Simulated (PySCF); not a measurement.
**Computed properties of C2H8ClNSi, SMILES C[C@H](N)[SiH2]Cl**

C2H8ClNSi, SMILES C[C@H](N)[SiH2]Cl. Geometry: B3LYP-D3(BJ)/def2-SVP. The structure was generated by enumeration; whether it is a known compound was not checked. The values are those of a single conformer. All values are computed for the isolated molecule unless a solvent is named; none is compared with measurement here.

**Structure.** All 33 harmonic modes at B3LYP-D3(BJ)/def2-SVP (PySCF) are real, so it is a minimum. With heavy atoms numbered as in [CH3:1][C@H:2]([NH2:3])[SiH2:4][Cl:5], the shortest bond between them is C2–N3 at 1.462 Å and the longest Si4–Cl5 at 2.094 Å.

**Vibrations.** The strongest infrared lines (harmonic, unscaled, degenerate partners summed) lie at 864 cm⁻¹ (227 km/mol, H 86 %, Si 11 %), 2232 cm⁻¹ (108 km/mol, H 97 %), 2251 cm⁻¹ (96 km/mol, H 96 %). The softest mode is at 80 cm⁻¹ and the zero-point energy is 63.6 kcal/mol.

**Electronic structure.** PBE0/def2-TZVP (PySCF) places the frontier levels at -7.06 and 0.20 eV, a gap of 7.26 eV, and gives a dipole moment of 2.18 D and a mean polarisability of 70.9 bohr³. PBE/def2-TZVP (PySCF) at the same geometry gives -5.62 and -0.70 eV, so its gap is 2.34 eV narrower. An orbital gap is neither the optical nor the fundamental gap.

**Excitations.** TDA-ωB97X/def2-SVPD (PySCF) has S1 at 6.87 eV (180 nm, f = 0.010, weak); the most intense of the 10 singlets computed lies at 8.57 eV (f = 0.07). T1 (TDA) is at 6.66 eV, 0.21 eV under S1. TDA-PBE/def2-SVPD (PySCF) puts S1 at 4.86 eV. No vertical singlet excitation falls in the visible range (under 3.1 eV).

**NMR.** GIAO shifts at HF/pcSseg-1 (PySCF) (non-relativistic, atoms alike by connectivity averaged): ¹³C from 19.3 to 32.7 ppm against TMS; ¹H from 1.2 to 4.7 ppm against TMS; ²⁹Si at -2.4 ppm against TMS. Without spin–orbit terms, shifts of atoms bonded to Cl or Br come out too high.

**Solvation.** SMD-PBE0/def2-SVP (PySCF) gives -1.4 kcal/mol in water, -3.2 kcal/mol in toluene, -4.1 kcal/mol in tetrahydrofuran (1 M in both phases, gas-phase geometry); of these solvents tetrahydrofuran holds the molecule best.
